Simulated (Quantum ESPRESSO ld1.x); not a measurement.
All-electron atom: Es XLIII in [Ar] 3d10 4s2 4p5 4d10 4f11 5p1 (not the ground configuration).

Method: Dirac Kohn-Sham, PBEsol, spin-unpolarised, spherical densities, point nucleus; open shells are shared between the two j in proportion to 2j + 1; computed with ld1.x of Quantum ESPRESSO 7.5.

Energy parts (eV):
| part | energy |
|---|---|
| total | -896699 |
| kinetic | 1160086 |
| electron-nucleus | -2274036 |
| Hartree | 230151 |
| exchange-correlation | -12901 |

Orbitals (lengths in bohr, moments of r in powers of bohr):
1s1/2: occ. 2; eigenvalue (eV) -140613.383; <r> 0.01217; <r^4> 1.303e-07; small-component weight 1.52e-01
2s1/2: occ. 2; eigenvalue (eV) -28351.609; <r> 0.05019; <r^4> 0.00001698; small-component weight 3.64e-02
2p1/2: occ. 2; eigenvalue (eV) -27449.578; <r> 0.04021; <r^4> 9.492e-06; small-component weight 3.66e-02
2p3/2: occ. 4; eigenvalue (eV) -21887.554; <r> 0.05145; <r^4> 0.00002054; small-component weight 2.99e-02
3s1/2: occ. 2; eigenvalue (eV) -8504.518; <r> 0.1309; <r^4> 0.0005962; small-component weight 1.27e-02
3p1/2: occ. 2; eigenvalue (eV) -8098.847; <r> 0.1224; <r^4> 0.0004985; small-component weight 1.26e-02
3p3/2: occ. 4; eigenvalue (eV) -6783.193; <r> 0.1423; <r^4> 0.0008673; small-component weight 1.07e-02
3d3/2: occ. 4; eigenvalue (eV) -6168.684; <r> 0.1221; <r^4> 0.0005352; small-component weight 1.06e-02
3d5/2: occ. 6; eigenvalue (eV) -5913.392; <r> 0.1278; <r^4> 0.0006233; small-component weight 1.01e-02
4s1/2: occ. 2; eigenvalue (eV) -3344.909; <r> 0.2771; <r^4> 0.01066; small-component weight 4.98e-03
4p1/2: occ. 1.66667; eigenvalue (eV) -3158.822; <r> 0.2735; <r^4> 0.01050; small-component weight 4.88e-03
4p3/2: occ. 3.33333; eigenvalue (eV) -2779.470; <r> 0.3080; <r^4> 0.01651; small-component weight 4.17e-03
4d3/2: occ. 4; eigenvalue (eV) -2493.272; <r> 0.2986; <r^4> 0.01564; small-component weight 3.98e-03
4d5/2: occ. 6; eigenvalue (eV) -2422.893; <r> 0.3080; <r^4> 0.01753; small-component weight 3.82e-03
4f5/2: occ. 4.71429; eigenvalue (eV) -2054.673; <r> 0.2842; <r^4> 0.01389; small-component weight 3.50e-03
4f7/2: occ. 6.28571; eigenvalue (eV) -2033.971; <r> 0.2885; <r^4> 0.01460; small-component weight 3.44e-03
5s1/2: occ. 0; eigenvalue (eV) -1730.308; <r> 0.5094; <r^4> 0.1131; small-component weight 2.26e-03
5p1/2: occ. 0.333333; eigenvalue (eV) -1645.357; <r> 0.5144; <r^4> 0.1196; small-component weight 2.19e-03
5p3/2: occ. 0.666667; eigenvalue (eV) -1506.470; <r> 0.5620; <r^4> 0.1689; small-component weight 1.97e-03
5d3/2: occ. 0; eigenvalue (eV) -1376.138; <r> 0.5701; <r^4> 0.1848; small-component weight 1.85e-03
5d5/2: occ. 0; eigenvalue (eV) -1349.728; <r> 0.5822; <r^4> 0.2005; small-component weight 1.80e-03
5f5/2: occ. 0; eigenvalue (eV) -1191.667; <r> 0.5865; <r^4> 0.2168; small-component weight 1.61e-03
5f7/2: occ. 0; eigenvalue (eV) -1183.893; <r> 0.5914; <r^4> 0.2237; small-component weight 1.60e-03
6p1/2: occ. 0; eigenvalue (eV) -1024.354; <r> 0.8268; <r^4> 0.7714; small-component weight 1.27e-03
6p3/2: occ. 0; eigenvalue (eV) -956.183; <r> 0.8853; <r^4> 1.011; small-component weight 1.17e-03

The highest occupied level is 5p3/2 at -1506.5 eV. The configuration is held as typed, so some empty levels lie below it. Summed over all electrons, <r^2> = 3.480 bohr^2, which gives a Langevin (diamagnetic) susceptibility term of -2.76 x 10^-6 cm^3/mol.

Cost: the run behind this needed 1 s of wall time on one thread (processor not recorded).
